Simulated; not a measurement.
All-electron atom: Sc8+ in [Ne] 3s2 3p1. All-electron calculation, scalar-relativistic Kohn-Sham, exchange-only LDA, spin-polarised, spherical densities, point nucleus; open shells are filled with parallel spins first. Program: a radial shooting solver on a logarithmic mesh with Libxc functionals.

Normalised radial functions P(r) = r R(r), r in bohr:

```
   r/bohr * 3s up, o 3s down (the largest magnitude, 1.16, reaches the edge; | marks zero, & curves that meet)
 0.007483                             |   &
 0.009362                             |   &
  0.01181                             |    &
  0.01489                             |     &
  0.01863                             |      &
  0.02349                             |       &
  0.02939                             |       &
  0.03706                             |       &
  0.04637                             |       &
  0.05848                             |      &
  0.07375                             |   &
  0.09226                             |&
   0.1164                         &   |
   0.1456                    &        |
   0.1836                &            |
   0.2297              &              |
   0.2896                &            |
   0.3653                       &     |
    0.457                             |   *o
   0.5763                             |               &
    0.721                             |                        &
   0.9093                             |                          &
    1.138                             |                     &
    1.435                             |             &
    1.809                             |     &
    2.263                             | &
    2.854                             &
```

3s up: eigenvalue -191.04 eV, 2 radial nodes at r = 0.0960, 0.418 bohr, <r> = 0.947 bohr, 90 % of the charge inside 1.38 bohr. 3s down: eigenvalue -187.89 eV, 2 radial nodes at r = 0.0959, 0.417 bohr, <r> = 0.948 bohr, 90 % of the charge inside 1.39 bohr.

Timing: the run behind this took 0.1 s on one thread (processor not recorded).
